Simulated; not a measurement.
Values are calculated unless marked as measured or tabulated.
The europium ion Eu4+, 59 electrons, occupied as [Xe] 4f4 6p1 (not the ground configuration). Level of theory: Dirac Kohn-Sham, XLYP, spin-unpolarised, spherical densities, finite nucleus; open shells are shared between the two j in proportion to 2j + 1; Fermi nuclear charge, rms radius 5.1115 fm (a radial shooting solver on a logarithmic mesh with Libxc functionals).

Unscreened Slater integrals over Kohn-Sham orbitals (hartree). Large and small components are both included. Empty in this configuration: 5d3/2.

integral,value
"F0(6p3/2,6p3/2)",0.27799
"F2(6p3/2,6p3/2)",0.15278
"F0(6p3/2,6p1/2)",0.28297
"G2(6p3/2,6p1/2)",0.15427
"F0(6p3/2,4f7/2)",0.36640
"F2(6p3/2,4f7/2)",0.060371
"G2(6p3/2,4f7/2)",0.016038
"G4(6p3/2,4f7/2)",0.015003
"F0(6p3/2,4f5/2)",0.36663
"F2(6p3/2,4f5/2)",0.059912
"G2(6p3/2,4f5/2)",0.015894
"G4(6p3/2,4f5/2)",0.014867
"F0(6p3/2,5d3/2)",0.32966
"F2(6p3/2,5d3/2)",0.12572
"G1(6p3/2,5d3/2)",0.048763
"G3(6p3/2,5d3/2)",0.044634
"F0(6p1/2,6p1/2)",0.28840
"F0(6p1/2,4f7/2)",0.37873
"G4(6p1/2,4f7/2)",0.016049
"F0(6p1/2,4f5/2)",0.37898
"G2(6p1/2,4f5/2)",0.017059
"F0(6p1/2,5d3/2)",0.33952
"G1(6p1/2,5d3/2)",0.059056
"F0(4f7/2,4f7/2)",1.1682
"F2(4f7/2,4f7/2)",0.56646
"F4(4f7/2,4f7/2)",0.35768
"F6(4f7/2,4f7/2)",0.25798
"F0(4f7/2,4f5/2)",1.1731
"F2(4f7/2,4f5/2)",0.56876
"F4(4f7/2,4f5/2)",0.35913
"G2(4f7/2,4f5/2)",0.56749
"G4(4f7/2,4f5/2)",0.35837
"G6(4f7/2,4f5/2)",0.25848
"F0(4f7/2,5d3/2)",0.60641
"F2(4f7/2,5d3/2)",0.17052
"G3(4f7/2,5d3/2)",0.063036
"G5(4f7/2,5d3/2)",0.049428
"F0(4f5/2,4f5/2)",1.1780
"F2(4f5/2,4f5/2)",0.57113
"F4(4f5/2,4f5/2)",0.36064
"F0(4f5/2,5d3/2)",0.60708
"F2(4f5/2,5d3/2)",0.16930
"G1(4f5/2,5d3/2)",0.070268
"G3(4f5/2,5d3/2)",0.062098
"F0(5d3/2,5d3/2)",0.48422
"F2(5d3/2,5d3/2)",0.25854

Timing: the calculation behind this needed 0.24 s of wall time on one thread (processor not recorded).
